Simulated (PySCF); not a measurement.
PBE against CAM-B3LYP for molecules with a metal or metalloid centre: HOMO–LUMO gap of the Kohn–Sham levels.

Values in eV, from PySCF. Where two bases are given, the first is that of PBE. CAM-B3LYP is a level with its own limits.

| system | basis | PBE | CAM-B3LYP | PBE − CAM-B3LYP |
|---|---|---|---|---|
| In(H)(OH)2(NH3) singlet | def2-TZVP | 4.61 | 9.19 | -4.57 |
| Ga(Me)(OMe)2 singlet | def2-TZVP | 4.91 | 9.70 | -4.79 |
| F[SiH2]O[SiH](F)F singlet | def2-TZVP | 7.50 | 12.30 | -4.80 |
| Cd(SiH3)(SiMe3) singlet | def2-SVP | 2.89 | 6.33 | -3.43 |
| [CH3][Al]([CH3])[CH2]C[Si](O)(O)O singlet | def2-SVP | 4.13 | 8.46 | -4.32 |
| Ga2(mu-H)2(Cl)4 singlet | def2-TZVP | 4.34 | 8.93 | -4.60 |
| Al(SMe)3 singlet | def2-TZVP | 4.56 | 8.80 | -4.24 |
| B(H)(Me)(NHiPr) singlet | def2-SVP | 6.26 | 11.05 | -4.79 |
| B(Et)(OH)2 singlet | def2-TZVP | 7.03 | 11.48 | -4.45 |
| Ga(H)2(Me) singlet | def2-TZVP | 4.63 | 8.89 | -4.26 |
| B(F)(Br)(NH2) singlet | def2-TZVP | 6.70 | 10.94 | -4.24 |
| Al(H)2(F) singlet | def2-TZVP | 5.32 | 9.75 | -4.43 |
| Si(F)3(Vi) singlet | def2-TZVP | 5.47 | 10.17 | -4.70 |
| Ga(H)2(Me)(OH2) singlet | def2-TZVP | 4.74 | 9.00 | -4.26 |
| Sn(Me)(NMe2) singlet | def2-TZVP | 2.75 | 6.53 | -3.78 |
| Si(Cl)2(Me)(iPr) singlet | def2-SVP | 7.15 | 11.68 | -4.53 |
| Ga(OH)3(OH2) singlet | def2-TZVP | 5.35 | 10.36 | -5.01 |
| C[SiH2][O][Al]([CH3])[CH3] singlet | def2-SVP | 5.20 | 9.63 | -4.43 |
| Cl[Si](Cl)(Cl)[NH][Ge]([Cl])([Cl])[Cl] singlet | def2-TZVP | 4.60 | 9.48 | -4.88 |
| Ge(H)(SMe)3 singlet | def2-SVP | 4.20 | 8.74 | -4.55 |
| Sn(H)3(SH) singlet | def2-TZVP | 4.52 | 8.77 | -4.25 |
| Zn(H)(F) singlet | def2-TZVP | 6.90 | 11.43 | -4.53 |
| C[Si](C)(C)[SiH2][Al]([OH])[OH] singlet | def2-SVP | 4.91 | 9.02 | -4.11 |
| Al(GeH3)(OH)(OMe) singlet | def2-TZVP | 5.26 | 9.67 | -4.40 |

The mean difference from CAM-B3LYP is -4.43 eV (median -4.44) and the mean absolute one 4.43 eV (median 4.44); PBE lies above in 0 and below in 24 of 24 cases. It is closest for Cd(SiH3)(SiMe3) singlet (-3.43), Sn(Me)(NMe2) singlet (-3.78), C[Si](C)(C)[SiH2][Al]([OH])[OH] singlet (-4.11) and furthest off for Ga(OH)3(OH2) singlet (-5.01), Cl[Si](Cl)(Cl)[NH][Ge]([Cl])([Cl])[Cl] singlet (-4.88), F[SiH2]O[SiH](F)F singlet (-4.80).
